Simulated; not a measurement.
Species: C4H6N2, SMILES `Nc1cc[nH]c1` (charge 0, multiplicity 1).

Q: Give a relaxed geometry from PBE0-D4/def2-TZVP.

A: This is not unique; one that fits is the end point of this relaxation, one of several conformers (outside a Z-matrix the atoms follow the SMILES, hydrogens last).
Bond lengths (Å): N1–C2 1.400, N1–H7 1.009, N1–H8 1.009, C2–C3 1.419, C2–C6 1.375, C3–C4 1.373, C3–H9 1.079, C4–N5 1.355, C4–H10 1.078, N5–C6 1.374, N5–H11 1.002, C6–H12 1.078. Bond angles (°): C2–N1–H7 112.9, C2–N1–H8 112.4, H7–N1–H8 109.4, N1–C2–C3 125.5, N1–C2–C6 127.3, C3–C2–C6 107.1, C2–C3–C4 107.4, C2–C3–H9 126.6, C4–C3–H9 126.0, C3–C4–N5 108.0, C3–C4–H10 130.4, N5–C4–H10 121.6, C4–N5–C6 109.9, C4–N5–H11 125.2, C6–N5–H11 124.8, C2–C6–N5 107.5, C2–C6–H12 130.8, N5–C6–H12 121.6.
